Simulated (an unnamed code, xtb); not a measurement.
C4H9FGe: which of two isomers lies lower

Structure I: `F[C@@H]1CC[CH2][GeH2]1`, a singlet. Structure II: `F[C@@H]1C[CH2][GeH2][CH2]1`, a singlet. Both are isolated molecules in the gas phase, relaxed with B3LYP-D3(BJ)/def2-SVP; the shapes shown needn't be the lowest conformers.

I (Å):

```
atom    x (Å)    y (Å)    z (Å)
   C  -2.2503  -0.5384   0.5235
   C  -1.0067   0.3426   0.4685
   C   0.1761  -0.4728  -0.0864
   C   0.3361  -1.7777   0.7221
   F  -2.7327  -0.7255  -0.7785
  Ge  -1.5301  -2.2937   1.1694
   H  -3.0589  -0.0914   1.1228
   H  -1.2058   1.2420  -0.1382
   H  -0.7791   0.6841   1.4950
   H   1.1020   0.1253  -0.0807
   H  -0.0398  -0.7151  -1.1401
   H   0.8860  -1.5973   1.6599
   H   0.8776  -2.5558   0.1654
   H  -1.7512  -2.5344   2.6792
   H  -2.0943  -3.4726   0.3557
```

II (Å):

```xyz
15

C    -2.0429   -0.4052    0.4381
C    -0.7188    0.3609    0.4790
C     0.4325   -0.5632    0.0333
C    -1.9239   -1.7152    1.2145
F    -2.3110   -0.7234   -0.8993
Ge   -0.1066   -2.3507    0.7170
H    -2.8825    0.2194    0.7908
H    -0.7944    1.2628   -0.1500
H    -0.5599    0.7036    1.5162
H     1.4085   -0.2278    0.4108
H     0.4913   -0.6086   -1.0638
H     0.7087   -2.8286    1.9387
H    -0.1009   -3.4523   -0.3603
H    -2.7408   -2.4007    0.9501
H    -1.9702   -1.5236    2.2979
```

Quicker runs give these differences E(II) − E(I): GFN2-xTB −11.9 kJ/mol; HF/STO-3G −18.1 kJ/mol (at GFN2-xTB geometries); r2SCAN-D4/def2-SVP −30.8 kJ/mol (at GFN2-xTB geometries).

Question: Estimate E(II) − E(I) at the level CCSD(T)/def2-SVP + ΔMP2/def2-TZVPP.

Answer: Calculated at CCSD(T)/def2-SVP + ΔMP2/def2-TZVPP: E(II) − E(I) = −32.0 kJ/mol, so structure II lies lower.

Level by level:

```tsv
level	geometry	E(II) − E(I) (kJ/mol)	departure from the last row (kJ/mol)	job, with rough time for the two
GFN2-xTB	GFN2-xTB	−11.9	+20.1	optimisation
HF/STO-3G	GFN2-xTB	−18.1	+13.9	single point, 0.72 s
r2SCAN-D4/def2-SVP	GFN2-xTB	−30.8	+1.2	single point, 7.5 s
B3LYP-D3(BJ)/def2-SVP	B3LYP-D3(BJ)/def2-SVP	−28.3	+3.7	optimisation, 87 s
HF/def2-SVP	B3LYP-D3(BJ)/def2-SVP	−35.2	−3.2	part of the CCSD(T) run
MP2/def2-SVP	B3LYP-D3(BJ)/def2-SVP	−33.8	−1.9	part of the CCSD(T) run
CCSD(T)/def2-SVP	B3LYP-D3(BJ)/def2-SVP	−32.4	−0.4	single point
CCSD(T)/def2-SVP + ΔMP2/def2-TZVPP	B3LYP-D3(BJ)/def2-SVP	−32.0		single point, 2.5 min
```

As drawn, both hold the same kinds of bond in the same numbers.

The levels shown agree on the order. The largest departure from CCSD(T)/def2-SVP + ΔMP2/def2-TZVPP is that of GFN2-xTB, 20.1 kJ/mol. The last row adds to CCSD(T) the change of the MP2 difference between the two basis sets, here +0.4 kJ/mol.

With thermal terms from frequencies at re-optimised GFN2-xTB minima (ideal gas, soft modes damped towards free rotors, one conformer each, 298.15 K, 1 atm): the zero-point term adds 0.0 kJ/mol; ΔH is −32.3 and ΔG −31.9 kJ/mol.

The correlated steps freeze 14 core orbitals; the filled d shell of Ge is correlated, in a basis made for valence electrons. Run with the unnamed code, xtb 6.7.1; the last row on 4 threads of Arm Neoverse N1 on a shared host.

Wall times with 15 atoms in the input: unnamed code (10 runs), 0.36 to 60 s each. They ran on 4 threads of Arm Neoverse N1. Each time covers all that its run computed. The machines were shared with other jobs. The unnamed code was a development build.
